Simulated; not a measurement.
Reaction (ligand exchange at the Si–C bond): `BC(C)(F)[SiH3]` + CH₃SH → `CS[SiH3]` + `BC(C)F`

Program: an electronic-structure code. Geometries: PBE0-D4/def2-TZVP. ΔE: electronic, gas phase. CCSD(T)/CBS adds triple-zeta CCSD(T) − MP2 to the extrapolated MP2 energy (def2 sets, frozen cores). This one scheme is used for every species. DFT in def2-TZVPP. HSE06 is defined as in plane-wave codes.

```
             level  ΔE (kcal/mol)  difference from CCSD(T)/CBS
         revPBE-D4          -12.6                          2.8
         r2SCAN-D4          -13.9                          1.5
        r2SCAN0-D4          -15.2                          0.2
          HSE06-D4          -14.4                          1.0
          BHLYP-D4          -17.4                         -2.0
               PBE          -13.0                          2.4
            revPBE          -14.4                          1.0
           r2SCAN0          -15.4                          0.0
             HSE06          -14.9                          0.5
             BHLYP          -18.1                         -2.7
      MP2/def2-SVP          -15.0                          0.4
   CCSD/def2-TZVPP          -16.0                         -0.6
     HF/def2-QZVPP          -22.4                         -7.0
    MP2/def2-QZVPP          -16.1                         -0.7
SCS-MP2/def2-QZVPP          -17.0                         -1.6
    CCSD/CBS(def2)          -16.6                         -1.2
       CCSD(T)/CBS          -15.4                            0
```

What do rigid-rotor, harmonic-oscillator terms from PBE0-D4/def2-TZVP frequencies (298.15 K, 1 bar) make of the CCSD(T)/CBS value? (An estimate is asked.)

The program gave: ΔZPE = +1.7 kcal/mol, ΔH = -13.8 kcal/mol, ΔS = 12 J/(mol·K), ΔG = -14.7 kcal/mol.

Largest T1 diagnostic among the species: 0.013.

From r2SCAN to r2SCAN0 (25 % exact exchange), in def2-TZVPP and without D4, ΔE moves by −1.3 kcal/mol. Leaving LDA and LC-ωPBE aside and taking each functional with its dispersion term where it has one, the values, not all of them listed here, spread over 5.0 kcal/mol, from BHLYP-D4 to PBE-D4. LDA lies +3.7 kcal/mol from PBE without D4.

CCSD(T)/CBS has its own doubt, a few kJ/mol and more with outer-core shells, so smaller differences from it don't rank the levels.

Wall times of runs on species here (6 to 13 atoms): revPBE-D4/def2-TZVPP single point (4 runs), 0.3 to 1.8 s each on 2 to 4 threads; LC-wPBE/def2-TZVPP single point (4 runs), 0.4 to 2.2 s each on 2 to 4 threads; CCSD(T)/def2-SVP single point (4 runs), 0.2 to 2.6 s each on 2 to 4 threads; r2SCAN0-D4/def2-TZVPP single point (4 runs), 0.6 to 3.7 s each on 2 to 4 threads; CCSD(T)/def2-QZVPP single point, 14 s on 4 threads; PBE0-D4/def2-TZVP vibrational analysis (4 runs), 7.5 to 99 s each on 2 to 4 threads. They ran on various AMD EPYC, Arm Neoverse and Intel Xeon processors. The hosts were shared, so the times are rough. The program was a development build.
